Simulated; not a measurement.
Reactions of C$_{2}$H$_{8}$N$_{2}$ (`CNCN`).

Gas-phase electronic energies from the program, PBE0-D4/def2-TZVP geometries. CCSD(T)/CBS is the MP2 limit (def2-TZVPP, def2-QZVPP) plus CCSD(T) − MP2 in def2-TZVPP, frozen cores. This one scheme is used for every species, atoms too. Double bonds are as drawn, so ΔE can hold a change between cis and trans. DFT in def2-TZVPP. No spin–orbit coupling; open shells (•) take unrestricted orbitals. Spin–orbit coupling would lower the free atoms: a little for C. Bonds to Se are less sure, by a few kJ/mol each and by 10 to 20 or more in all where they break to atoms, as the def2 sets lack core-valence functions. Scalar relativity is left out up to krypton. One conformer a species, not always the lowest.

```json
{"reaction": "`CNCN` → `[CH2]` (triplet) + `CNN`", "CCSD(T)/CBS(def2) (kJ/mol)": "513"}
{"reaction": "`CNCN` + `C#CS` → `C#CSCN` + CH₃NH₂", "CCSD(T)/CBS(def2) (kJ/mol)": "?"}
{"reaction": "`CNCN` → 2 C• + 8 H• + 2 N•", "CCSD(T)/CBS(def2) (kJ/mol)": "?"}
{"reaction": "`CNCN` + `C[SeH]` → `C[Se]CN` + CH₃NH₂", "CCSD(T)/CBS(def2) (kJ/mol)": "-18"}
{"reaction": "`CNCN` + `C/N=C\\N` → `C/N=C(\\C)N` + `NCN`", "CCSD(T)/CBS(def2) (kJ/mol)": "-46"}
{"reaction": "`CNCN` + `[SiH3]S` → `CNCS[SiH3]` + NH₃", "CCSD(T)/CBS(def2) (kJ/mol)": "-22"}
{"reaction": "`CNCN` + `SS` → `CNCSS` + NH₃", "CCSD(T)/CBS(def2) (kJ/mol)": "?"}
{"reaction": "`CNCN` → `[CH2]N`• + `C[NH]`•", "CCSD(T)/CBS(def2) (kJ/mol)": "354"}
{"reaction": "`CNCN` → `[CH2]` (triplet) + `NCN`", "CCSD(T)/CBS(def2) (kJ/mol)": "407"}
{"reaction": "`CNCN` → `NCCN`", "CCSD(T)/CBS(def2) (kJ/mol)": "-18"}
```

Question: Fill in the missing values. (An estimate is asked.)

Answer: Computed: `CNCN` + `C#CS` → `C#CSCN` + CH₃NH₂: -26.9 kJ/mol; `CNCN` → 2 C• + 8 H• + 2 N•: +4353.1 kJ/mol; `CNCN` + `SS` → `CNCSS` + NH₃: -45.6 kJ/mol.

Largest T1 diagnostic: 0.016, for `[CH2]N`•.

Wall times of runs on species here (3 to 14 atoms): PBE0-D4/def2-TZVPP single point (19 runs), 0.46 to 4 s each on 2 to 4 threads; MP2/def2-QZVPP single point (15 runs), 4.9 to 34 s each on 2 to 4 threads; CCSD(T)/def2-QZVPP single point (4 runs), 5.5 s to 2.2 min each on 2 threads; PBE0-D4/def2-TZVP vibrational analysis (15 runs), 1.9 s to 2.9 min each on 2 to 4 threads. They ran on various AMD EPYC, Arm Neoverse and Intel Xeon processors (where recorded). Some hosts were shared, so the times are rough. The program was a development build.
